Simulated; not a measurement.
Reaction (formal exchange of groups at the Si–Si bond): `N[SiH2][SiH](F)[SiH3]` + `[CH3][GaH][F]` → `[CH3][Ga]([F])[SiH3]` + `N[SiH2][SiH2]F`

Gas-phase electronic energies from the program, PBE0-D4/def2-TZVP geometries. CBS: MP2 limit from def2 TZ/QZ plus the TZ coupled-cluster correction, frozen cores. Functionals use def2-TZVPP. B3LYP here is the variant with VWN-RPA as its local correlation; programs differ in this. For Ga outer-core shells are correlated without core-valence functions, which leaves a few kJ/mol of doubt a bond. Scalar relativity is left out up to krypton. One conformer a species, not always the lowest.

| level | ΔE (kcal/mol) | difference from CCSD(T)/CBS |
| --- | --- | --- |
| PBE-D4 | -3.8 | 1.6 |
| r2SCAN-D4 | -4.1 | 1.3 |
| PBE0-D4 | -4.2 | 1.2 |
| B3LYP-D4 | -5.1 | 0.3 |
| ωB97X-V | -4.7 | 0.7 |
| ωB97M-V | -5.2 | 0.2 |
| B2PLYP | -5.7 | -0.3 |
| PBE | -4.2 | 1.2 |
| r2SCAN | -4.3 | 1.1 |
| PBE0 | -4.5 | 0.9 |
| B3LYP | -5.7 | -0.3 |
| HF/def2-TZVPP | -6.2 | -0.8 |
| MP2/def2-TZVPP | -5.7 | -0.3 |
| SCS-MP2/def2-TZVPP | -6.0 | -0.6 |
| CCSD/def2-TZVPP | -5.7 | -0.3 |
| CCSD(T)/def2-TZVPP | -5.5 | -0.1 |
| HF/def2-QZVPP | -6.0 | -0.6 |
| MP2/def2-QZVPP | -5.7 | -0.3 |
| SCS-MP2/def2-QZVPP | -5.8 | -0.4 |
| HF/CBS(def2) | -6.0 | -0.6 |
| MP2/CBS(def2) | -5.7 | -0.3 |
| CCSD/CBS(def2) | -5.7 | -0.3 |
| CCSD(T)/CBS | -5.4 | 0 |

Largest T1 diagnostic among the species: 0.014.

CCSD(T)/CBS has its own doubt, a few kJ/mol and more with outer-core shells, so smaller differences from it don't rank the levels.

Wall times of runs on species here (7 to 13 atoms): PBE-D4/def2-TZVPP single point (4 runs), 1.2 to 3.8 s each; B3LYP-D4/def2-TZVPP single point (4 runs), 1.7 to 8.5 s each; MP2/def2-QZVPP single point (4 runs), 8 to 33 s each; CCSD(T)/def2-TZVPP single point (4 runs), 24 s to 5.9 min each. They ran on 2 to 4 threads of Arm Neoverse V1 (where recorded). Some hosts were shared, and the program was a development build.
